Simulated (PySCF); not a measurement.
# Structure from 2D NMR

Compound of formula C₈H₁₂Cl₂. Correlations simulated from computed shifts and the bond graph:

HSQC (one-bond C–H):
```tsv
δH	δC
3.04	36.1
2.96	43.9
1.83	31.2
1.77	36.1
1.75	38.8
1.45	43.9
1.31	31.2
1.26	38.4
1.03	24.8
0.92	38.8
```

COSY cross peaks (H two or three bonds apart, from the bond graph; peaks can be absent where the dihedral angle is near 90°):
```tsv
δH	δH
3.04	1.83
3.04	1.77
3.04	1.31
2.96	1.45
2.96	1.26
1.83	1.77
1.83	1.75
1.83	1.31
1.83	0.92
1.77	1.31
1.75	1.31
1.75	1.26
1.75	0.92
1.45	1.26
1.31	0.92
1.26	1.03
1.26	0.92
```

HMBC (two and three bonds, from the bond graph):
```tsv
δH	δC
3.04	145.8, 129.7, 43.9, 38.8, 31.2
2.96	145.8, 129.7, 38.8, 38.4, 36.1, 24.8
1.83	145.8, 38.8, 38.4, 36.1
1.77	145.8, 129.7, 43.9, 38.8, 31.2
1.75	43.9, 38.4, 36.1, 31.2, 24.8
1.45	145.8, 129.7, 38.8, 38.4, 36.1, 24.8
1.31	145.8, 38.8, 38.4, 36.1
1.26	145.8, 43.9, 38.8, 31.2, 24.8
1.03	43.9, 38.8, 38.4
0.92	43.9, 38.4, 36.1, 31.2, 24.8
```

Carbons without hydrogens: δ 145.8, 129.7.

- shieldings: GIAO PBE0/pcSseg-1
- GFN2-xTB structure
- program: PySCF
- a single conformation, equivalent nuclei averaged, gas phase, non-relativistic Hamiltonian

Chemical shifts δ = σref − σ; 1H, 13C against TMS, all at this level.

Exchangeable hydrogens are left out of these lists.

Problem. Which molecule is this?

Solution. `C[C@@H]1CCCC(=C(Cl)Cl)C1`.

Numbering as in the mapped SMILES `[CH3:1][C@@H:2]1[CH2:3][CH2:4][CH2:5][C:6](=[C:7]([Cl:8])[Cl:9])[CH2:10]1`; H(Xn) means a hydrogen on atom n. Ha(C3), Ha(C4), Ha(C5), Ha(C10) are cis to C1 on the ring; Hb(C3), Hb(C4), Hb(C5), Hb(C10) are trans to C1 on the ring.

- δC 145.8 is C6, a fully substituted alkene carbon.
- δC 129.7 is C7, a fully substituted alkene carbon.
- δC 43.9 is C10, an allylic sp3 CH2 (δH 1.45, 2.96).
- δC 38.8 is C3, an sp3 CH2 in a ring (δH 0.92, 1.75).
- δC 38.4 is C2, an sp3 CH in a ring (δH 1.26).
- δC 36.1 is C5, an allylic sp3 CH2 (δH 1.77, 3.04).
- δC 31.2 is C4, an sp3 CH2 in a ring (δH 1.31, 1.83).
- δC 24.8 is C1, a methyl carbon (δH 1.03).
- HMBC from δH 3.04 reaches the proton-free carbons C6, C7.
- HMBC from δH 2.96 reaches the proton-free carbons C6, C7.
- HMBC from δH 1.83 reaches the proton-free carbon C6.
- HMBC from δH 1.77 reaches the proton-free carbons C6, C7.
- COSY links 3.04–1.83, 3.04–1.77, 3.04–1.31, 2.96–1.45, 2.96–1.26, 1.83–1.77.

The data come from this structure; uniqueness wasn't tested.

Carbons that carry Cl, above all several Cl atoms, come out too deshielded, partly because spin–orbit coupling is missing. Shifts are as computed. Against solution values, carbons near 30 ppm lie about +3 ppm off and those near 130 ppm about +5 ppm; carbons on Cl a further +6 ppm. Of 1211 compounds with measured shifts, 218 miss one by over three times the rms of a fit or turn the order of signals round; such compounds aren't used in these exercises.

The PBE0/pcSseg-1 NMR shielding run behind this (22 atoms in its input) took 60 s of wall time on one thread of Intel Xeon Platinum 8581C, with a peak memory of 1.1 GiB. The host was shared with other jobs, which can slow a run.
